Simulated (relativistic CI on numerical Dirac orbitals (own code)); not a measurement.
**One change at a time: Fm⁴⁰⁺**

Base calculation: Dirac-Coulomb-Breit CI, orbitals from a KLI potential per configuration, QED by a radiative potential, unscaled Slater integrals.

Configurations in the expansion (outside the closed core [Kr]): 4d¹⁰4f¹⁴, 4d¹⁰4f¹³5s, 4d¹⁰4f¹²5s², 4d¹⁰4f¹³5p, 4d¹⁰4f¹²5s5p, 4d¹⁰4f¹³5d, 4d¹⁰4f¹²5p², 4d¹⁰4f¹²5s5d, 4d⁹4f¹⁴5s, 4d⁹4f¹³5s², 4d¹⁰4f¹²5p5d, 4d¹⁰4f¹³5f, 4d⁹4f¹³5s5p, 4d⁹4f¹⁴5p, 4d¹⁰4f¹³6s, 4d¹⁰4f¹²5d². Levels of other configurations are missing.

Variants: (1) P86 correlation estimate; (2) Breit term removed; (3) one mean potential for all configurations. Shifts of the energy above 4d¹⁰4f¹⁴ ¹S0, in eV, for the lowest level and the first level of each name with at least 55 % of one term (blank where a level changes its place among those of its configuration and J or its character, or is not in the variant):

```tsv
Level	Base	Δ(1)	Δ(2)	Δ(3)
4d¹⁰4f¹⁴ ¹S0	0.000	0.000	0.000	0.000
4d¹⁰4f¹³5s ³F°4	259.916	+1.518	-1.344	-1.421
4d¹⁰4f¹³5s ³F°2	279.254	+1.518	-0.810	-1.422
4d¹⁰4f¹³5p ³D3	346.273	+1.787	-2.442	-1.416
4d¹⁰4f¹³5p ³G3	365.831	+1.787	-1.805	-1.407
4d¹⁰4f¹³5p ³G5	478.181	+1.787	-1.003	-1.393
4d¹⁰4f¹³5p ³F4	481.901	+1.787	-1.050	-1.376
4d¹⁰4f¹³5p ³D1	495.575	+1.787	-0.527	-1.392
4d¹⁰4f¹²5s² ³H6	529.870	+2.813	-2.630	-0.322
4d¹⁰4f¹²5s² ³F4	531.796	+2.813	-2.870	-0.343
4d¹⁰4f¹²5s² ³H5	548.484	+2.813	-2.137	-0.173
4d¹⁰4f¹²5s² ³P0	549.475	+2.814	-3.276	-0.450
4d¹⁰4f¹²5s² ³F3	551.377	+2.813	-2.356	-0.195
4d¹⁰4f¹²5s² ³P2	557.371	+2.813	-2.397	-0.233
```

At this charge energies of transitions that change n are usually good to better than 1 %, and those within a shell (Δn = 0) to a few per cent.

Ionisation energy from the two ground configurations alone: base 1908.77 eV; P86 correlation estimate 1911.1 eV; Breit term removed 1909.23 eV. The NIST ASD value (theoretical) is 1770 eV. The gap of more than 2 % comes from missing correlation, or from a tabulated value that is itself an estimate.

LS names give the leading component of a level, which can be under half, so a name can repeat, a term be missing and a line seem to break the LS rules.

Cost: 4 timed runs behind this took 1.3 to 2.1 s of wall time each, on one thread (processor not recorded).
